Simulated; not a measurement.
Program: an electronic-structure code. Geometries: PBE0-D4/def2-TZVP. ΔE: electronic, gas phase. CCSD(T)/CBS is the MP2 limit (def2-TZVPP, def2-QZVPP) plus CCSD(T) − MP2 in def2-TZVPP, frozen cores. Functionals use def2-TZVPP. One conformer a species, not always the lowest.

Consider the formal exchange of groups at the Si–B bond: `OCB[SiH3]` + `CSC=O` → `O=CS[SiH3]` + `CBCO`.

```csv
level,ΔE (kJ/mol)
r2SCAN,-118.9
HF/def2-QZVPP,-121.6
```

Q: What does CCSD(T)/CBS give? (Estimate.)

A: the program gave: -121.1 kJ/mol. The listed levels differ from it by 2.2, -0.5 kJ/mol.

Largest T1 diagnostic among the species: 0.017.

Leaving LDA and LC-ωPBE aside and taking each functional with its dispersion term where it has one, the values, not all of them listed here, spread over 14.7 kJ/mol, from ωB97M-V to revPBE-D4. LDA lies −4.7 kJ/mol from PBE without D4. From PBE to PBE0 (25 % exact exchange), in def2-TZVPP and without D4, ΔE moves by −4.9 kJ/mol.

CCSD(T)/CBS has its own doubt, a few kJ/mol and more with outer-core shells, so smaller differences from it don't rank the levels.

Wall times of runs on species here (8 to 11 atoms): revPBE-D4/def2-TZVPP single point (4 runs), 1.9 to 3 s each; PBE0-D4/def2-TZVP vibrational analysis (4 runs), 93 s to 3.1 min each. They ran on 2 threads of Arm Neoverse V1 or Arm Neoverse V2. The hosts were shared, so the times are rough. The program was a development build.
